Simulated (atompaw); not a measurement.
## fluorine: PAW (atompaw) pseudisation with PBE, scalar-relativistic reference atom.

atompaw 4.2.0.5 was run on this input:

```
F 9
GGA-PBE scalarrelativistic loggrid 1500 logderivrange -4 5 226
2 2 0 0 0 0
2 0 1.75
2 1 5.25
0 0 0
c
v
v
1
1.90 1.60 1.80 1.65
y
-0.85
n
y
-0.15
n
custom polynom2 7 10 vanderbiltortho besselshape
2 0 ultrasoft
0.85
1.90
1.90
1.90
PWSCFOUT
UPFDX 0.0125d0 UPFXMIN -7.d0 UPFZMESH 9.d0
END
```

Command:

```bash
atompaw < F.input > F.log
```

The program printed (summary file):

```
Completed calculations for F (AE)

 Exchange-correlation type: GGA, Perdew-Burke-Ernzerhof

 Radial integration grid is logarithmic
 r0 =   8.4897475E-04 h =   7.6407728E-03   n =      1500 rmax =   8.0000000E+01

 Scalar relativistic calculation

 AEatom converged in  30 iterations
   nz     =   9.00
   delta  =       3.020485187889E-17

 All Electron Orbital energies:
  n  l      occupancy      energy
  1  0      2.0000000E+00 -4.8768879E+01
  2  0      1.7500000E+00 -2.2065609E+00
  2  1      5.2500000E+00 -8.2472371E-01

 Total energy
   Total                    :     -199.14341018628218

 ---
 Completed calculations for F (SC)

 Exchange-correlation type: GGA, Perdew-Burke-Ernzerhof

 Radial integration grid is logarithmic
 r0 =   8.4897475E-04 h =   7.6407728E-03   n =      1500 rmax =   8.0000000E+01

 Scalar relativistic calculation

 SCatom converged in   1 iterations
   nz     =   9.00
   delta  =       2.451281423178E-17

 Valence Electron Orbital energies:
  n  l      occupancy      energy
   2  0      1.7500000E+00 -2.2065609E+00
   2  1      5.2500000E+00 -8.2472371E-01

 Total energy
   Total                    :     -199.14341018373960
   Valence                  :      -58.73135329439686

 PAW parameters:
       lmax =            1
         rc =    1.9064715105166177
        irc =         1011
   rc_shape =    1.6113553190714831
    rc_vloc =    1.8071378242650118
    rc_core =    1.6613899778275696
   Vloc: Non norm-conserving form with l= 2;e=   0.0000E+00
   Projector type: improved polynomial pseudization + Vanderbilt ortho.
   Bessel compensation charge shape zeroed at   1.6114E+00

 Number of basis functions     4
 No.   n  nodes  l      Energy         Cp coeff         Occ
  1    2    1    0   -0.2206561E+01  0.3446545E+01  0.1750000E+01
  2  999    2    0   -0.8500000E+00  0.3315006E+01  0.0000000E+00
  3    2    0    1   -0.8247237E+00 -0.1665253E+04  0.5250000E+01
  4  999    1    1   -0.1500000E+00 -0.5517247E+02  0.0000000E+00

 Eigenvalues of overlap operator (in the basis of projectors):
    1        1.54830898E-01
    2        4.00558744E-01
    3        1.09430110E+02
    4        2.84978636E+04

 Orbital leakage outside PAW augmentation regions
   orb  is_core?  %out_of_sphere
   1 0    T           0.00
   2 0    F           4.67
   2 1    F          10.74

 Summary of PAW energies
   Total valence energy     :    -58.73138306897721
   Smooth energy            :     10.17201270904836
   One center               :    -68.90339577802557
   Smooth kinetic           :     10.86850410544689
   Vloc energy              :      0.43607146179578
   Smooth exch-corr         :     -4.25424674604623
   One-center xc            :    -16.13323259667126
```

The run took about 1.5 s on one core of a shared server CPU.
